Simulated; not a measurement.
Values are calculated unless marked as measured or tabulated.
The nuclear charge of the curium ion Cm+ is varied continuously with 95 electrons held in [Rn] 5f7 7s2. Level of theory: non-relativistic Kohn-Sham, r2SCAN, spin-unpolarised, spherical densities, point nucleus; meta-GGA in the generalised Kohn-Sham scheme; relativity is left out, which matters for an element this heavy (a radial shooting solver on a logarithmic mesh with Libxc functionals). By the Hellmann-Feynman theorem dE/dZ = E(electron-nucleus)/Z, the electronic potential at the nucleus.

| Z | E (hartree) | E(electron-nucleus)/Z (hartree) | HOMO | e(HOMO) (eV) | <r> HOMO (bohr) |
|---|---|---|---|---|---|
| 95 | -27700.5469 | -691.809 | 7s | -3.290 | 4.879 |
| 95.2 | -27839.0998 | -693.720 | 7s | -4.344 | 4.662 |
| 95.4 | -27978.0345 | -695.627 | 7s | -5.465 | 4.476 |
| 95.6 | -28117.3506 | -697.532 | 7s | -6.646 | 4.314 |
| 95.8 | -28257.0474 | -699.436 | 7s | -7.884 | 4.172 |
| 96 | -28397.1247 | -701.337 | 7s | -9.175 | 4.044 |
| 96.2 | -28537.5820 | -703.236 | 7s | -10.517 | 3.929 |
| 96.4 | -28678.4191 | -705.134 | 7s | -11.907 | 3.824 |
| 96.6 | -28819.6357 | -707.031 | 7s | -13.343 | 3.728 |
| 96.8 | -28961.2315 | -708.926 | 7s | -14.825 | 3.640 |
| 97 | -29103.2061 | -710.820 | 7s | -16.349 | 3.558 |

The central difference of E at Z = 96 is -701.337 hartree, to compare with the third column; the second derivative is -9.5 hartree.

Run times: 11 timed runs behind this took 0.16 to 0.18 s of wall time each (median 0.18 s), on one thread (processor not recorded).
